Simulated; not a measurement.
Sb III, configuration [Kr] 4d10 5s2 5p1.

Method: scalar-relativistic Kohn-Sham, PBEsol, spin-unpolarised, spherical densities, point nucleus; computed with a radial shooting solver on a logarithmic mesh with Libxc functionals.

Energy parts (hartree):
total: -6477.73318
kinetic: 6774.70765
electron-nucleus: -15637.04188
Hartree: 2551.34492
exchange-correlation: -166.74387

Orbitals (lengths in bohr, moments of r in powers of bohr; <r^-3> diverges for s and p1/2):
orbital,occ.,eigenvalue (hartree),<r^4>,<1/r>,<r^-3>
1s,2,-1113.831,3.128e-06,54.30,-
2s,2,-170.0809,0.0005404,12.41,-
2p,6,-152.7848,0.0003892,11.91,5034
3s,2,-33.88378,0.02383,4.420,-
3p,6,-28.24650,0.02514,4.207,942.1
3d,10,-19.63844,0.02253,3.976,129.8
4s,2,-6.14079,0.7422,1.760,-
4p,6,-4.41356,1.060,1.602,175.2
4d,10,-1.90490,2.728,1.298,17.09
5s,2,-1.08435,35.63,0.6208,-
5p,1,-0.73967,74.52,0.5137,18.11
6s,0,-0.35622,910.5,0.2701,-

The highest occupied level is 5p at -20.128 eV. Summed over all electrons, <r^2> = 37.77 bohr^2, which gives a Langevin (diamagnetic) susceptibility term of -29.9 x 10^-6 cm^3/mol. The density falls to 0.001 e/bohr^3 at r = 3.87 bohr.

The calculation behind this took 0.17 s (wall time) on one thread (processor not recorded).
